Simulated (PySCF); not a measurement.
BrH₄NO₂Si. Atoms are numbered in the order given.

```xyz
9

N      1.9859    -0.1187    -0.9370
Si     0.4032     0.4096    -0.6033
O      0.4273     1.9625    -0.0469
O     -0.4351     0.1743    -2.0034
Br    -0.6818    -0.6758     1.0188
H      2.7100    -0.0307    -0.2339
H      2.1195    -0.9418    -1.5133
H      0.9357     2.5643    -0.6017
H     -1.3853     0.0631    -1.9032
```

Geometry: PBE0-D3(BJ)/def2-SVP. The structure was generated by enumeration, and PubChem lists no compound with its InChIKey, so it may never have been made. The values are those of a single conformer.

Calculation: PySCF with PBE0/def2-TZVP.

Atomic charges (e):

```json
[
 {"atom": "N1", "meta-Löwdin": "[?]", "IAO": "-0.88"},
 {"atom": "Si2", "meta-Löwdin": "1.34", "IAO": "1.46"},
 {"atom": "O3", "meta-Löwdin": "[?]", "IAO": "-0.80"},
 {"atom": "O4", "meta-Löwdin": "[?]", "IAO": "-0.80"},
 {"atom": "Br5", "meta-Löwdin": "-0.31", "IAO": "-0.31"},
 {"atom": "H6", "meta-Löwdin": "[?]", "IAO": "0.28"},
 {"atom": "H7", "meta-Löwdin": "[?]", "IAO": "0.29"},
 {"atom": "H8", "meta-Löwdin": "0.36", "IAO": "0.38"},
 {"atom": "H9", "meta-Löwdin": "0.36", "IAO": "0.38"}
]
```

Question: Fill in the missing entries. (An estimate is asked for; the answer gives what the named calculation found.)

Answer: 
- N1, meta-Löwdin: -0.75
- O3, meta-Löwdin: -0.75
- O4, meta-Löwdin: -0.75
- H6, meta-Löwdin: 0.25
- H7, meta-Löwdin: 0.26

Computed Mayer and Wiberg (Löwdin basis) orders of the bonds:
```tsv
bond	Mayer	Wiberg
N1–Si2	1.20	1.54
Si2–O3	1.25	1.67
Si2–O4	1.23	1.67
Si2–Br5	1.08	1.67
N1–H6	0.91	0.95
N1–H7	0.91	0.94
O3–H8	0.87	1.01
O4–H9	0.87	1.01
```
